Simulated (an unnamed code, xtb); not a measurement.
One start relaxed at several levels (xtb for GFN2-xTB, else the unnamed code in def2-TZVP; the unnamed code runs restricted): CH6Cl2Si2 (intended: SMILES [SiH3]C[SiH](Cl)Cl), torsions set: Si1-C2-Si3-Cl4 = 60 deg, H6-Si1-C2-Si3 = 0 deg.

```xyz
11

Si     0.0266     0.3329     1.5719
C     -0.5684     0.5555    -0.1865
Si     0.3810    -0.5596    -1.3516
Cl     0.1198    -2.5680    -0.8144
Cl    -0.2581    -0.2662    -3.3254
H      1.1002    -0.6711     1.5970
H     -1.0860    -0.1243     2.4175
H      0.5435     1.6099     2.0857
H     -0.4211     1.6119    -0.4910
H     -1.6480     0.3063    -0.2411
H      1.8104    -0.2273    -1.2621
```
Charge 0, spin multiplicity 1.

Saddle points are followed down their imaginary modes. Bonds are judged by distance (1.2 times the sum of covalent radii, 1.32 for bridging hydrogen, 1.5 where pieces are held stiffly; atoms across a flat four-ring of two O, N, S or halogen bridges, and doubly bridged s-block atoms, are not joined).

```tsv
level	first stationary point	lowering from it (kcal/mol)	final structure	point group	Cl–Si bonds (Å)	C–Si bonds (Å)	C–H bonds (Å)	lowest mode (cm⁻¹)	rough cost (core-s, shared machine)
GFN2-xTB	first-order saddle, 109i cm⁻¹	1.1	same bonds	C1	2.020 to 2.025	1.894 to 1.908	1.090 to 1.092	39	-
PBE	minimum	0.0	same bonds	C1	2.066 to 2.067	1.859 to 1.894	1.102 to 1.103	39	500
PBE0	minimum	0.0	same bonds	C1	[?]	[?]	[?]	38	800
```

Task: Estimate the withheld PBE0 entries.

Result: 
- PBE0, Cl–Si bonds (Å): 2.049 to 2.051
- PBE0, C–Si bonds (Å): 1.846 to 1.882
- PBE0, C–H bonds (Å): 1.095 to 1.096

GFN2-xTB: Another start of this set ends 0.52 kcal/mol lower at this level (same bonds; that end against this one: another conformation, Cl–Si–C–Si torsions 60° against 64/177°; Cs).
